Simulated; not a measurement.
`COBBr` + NH₃ → `NBBr` + CH₃OH at 500 K and 1 bar (ligand exchange at a B–O bond).

Calculated with an electronic-structure code (gas phase, PBE0-D4/def2-TZVP geometries, no zero-point term in ΔE). CCSD(T)/CBS adds triple-zeta CCSD(T) − MP2 to the extrapolated MP2 energy (def2 sets, frozen cores). This one scheme is used for every species. For Br outer-core shells are correlated without core-valence functions, which leaves a few kJ/mol of doubt a bond. Scalar relativity is left out up to krypton. One conformer a species, not always the lowest.

```
species  CCSD(T)/CBS energy (Eh)  H − E (kJ/mol)  S (J/(mol·K))
`COBBr`              -2713.81497           182.3          359.7
    NH₃                -56.50880           108.2          211.8
 `NBBr`              -2654.70322           134.3          315.6
  CH₃OH               -115.61712           157.0          265.4
```

H − E and S are ideal-gas, rigid-rotor, harmonic terms from PBE0-D4/def2-TZVP, for one conformer and one mirror image of each species. 1 Eh = 2625.50 kJ/mol, R = 8.31446 J/(mol·K).

By hand: ΔE, ΔH, ΔS and ΔG.

ΔE = (-2654.70322) + (-115.61712) − (-2713.81497) − (-56.50880) = 0.00343 Eh = 9.0 kJ/mol. Δ(H − E) = 134.3 + 157.0 − 182.3 − 108.2 = 0.8, so ΔH = 9.8 kJ/mol. ΔS = 315.6 + 265.4 − 359.7 − 211.8 = 9.5 J/(mol·K). ΔG = 9.8 − 500 × (9.5)/1000 = 5.1 kJ/mol.

By hand: the equilibrium constant, and the temperature at which ΔG would vanish if ΔH and ΔS stayed fixed.

log₁₀ K = −ΔG/(RT ln 10) = -0.5. ΔG = 0 at ΔH/ΔS = 1032 K, though so small a ΔH makes that figure unsure.

TΔS isn't small against ΔH here. The sign of ΔG lies within the doubt. A doubt of 5 kJ/mol in ΔE shifts log₁₀ K by 0.5 here. Other conformers and mirror images would add mixing entropy, several J/(mol·K) or more a flexible species. These are equilibria of isolated gas molecules and say nothing of rates. Largest T1 diagnostic: 0.011 (customary marks: 0.02 for closed shells, 0.045 for open ones).

Wall times of runs on species here (4 to 8 atoms): PBE0-D4/def2-TZVP relaxation (4 runs), 2.4 to 11 s each; PBE0-D4/def2-TZVP vibrational analysis (4 runs), 7.5 to 51 s each. They ran on 2 threads of AMD EPYC 7R13 (where recorded). Some hosts were shared with other jobs. The program was a development build.
